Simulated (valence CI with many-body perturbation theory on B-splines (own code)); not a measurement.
# Basis-set convergence for Cm89+

Calculated by configuration interaction combined with many-body perturbation theory (CI+MBPT): five valence electrons over a frozen Dirac-Fock core [He], a basis of 9 s, 9 p, 8 d, 6 f, 3 g, 1 h functions for each j, with the one-electron correlation potential Σ1 (screened to all orders), the two-electron term Σ2, the three-electron term Σ3, Breit, model QED; selected single and double excitations, second order for the rest, scaled by the run's own slope (own B-spline code, finite nucleus).

The last digits are not significant, and no measured levels were compared; by estimate large intervals hold to a few tenths of a per cent, small ones and those within an open d or f shell to about a per cent. Among the levels kept, up to 1900 cm⁻¹ of a level comes from second order outside the variational space, and about a tenth of that is noise between levels of different J, which matters for small intervals.

The reference run has the lowest level (2s^2 2p1/2^2 2p3/2) J=3/2 and an ionisation energy of 29136.3 eV. Its largest variational space holds 20000 state functions.

Levels are named by their leading jj configuration (3d3/2^4 stands for four electrons in 3d with j = 3/2), which in mixed levels can hold well under half, so a name can repeat and another be missing. Letters in brackets count levels of one name in rising energy.

Changed runs:
A. basis 6 s, 6 p, 5 d, 3 f, 1 g
B. basis 5 s, 5 p, 4 d, 2 f

Excitation energies of the reference run in Ry, and shifts in cm⁻¹:

```csv
Level,Reference,A,B
(2s^2 2p1/2 2p3/2^2) J=3/2,358.8,+477,+131
(2s^2 2p1/2 2p3/2^2) J=5/2,360.3,+765,+739
(2s^2 2p1/2 2p3/2^2) J=1/2,366.5,+441,+400
(2s 2p1/2^2 2p3/2^2) J=5/2,398.3,+294,-522
(2s 2p1/2^2 2p3/2^2) J=1/2,409.8,+43,-633
(2s 2p1/2^2 2p3/2^2) J=3/2,409.9,+330,-141
(2s^2 2p3/2^3) J=3/2,726.9,+792,+467
(2s 2p1/2 2p3/2^3) J=3/2 [a],760.7,+371,-666
(2s 2p1/2 2p3/2^3) J=5/2,763.8,+916,+205
(2s 2p1/2 2p3/2^3) J=1/2,771.9,+700,-0.4
(2s 2p1/2 2p3/2^3) J=3/2 [b],772.0,+808,+302
(2p1/2^2 2p3/2^3) J=3/2,815.6,+57,-1023
Ionisation energy (eV),29136.3,+0.026,-0.061
```

Timing: 3 timed runs behind this needed 9.6 to 22 s of wall time each, on one thread of Arm Neoverse V2. The hosts were shared, so the times are rough.
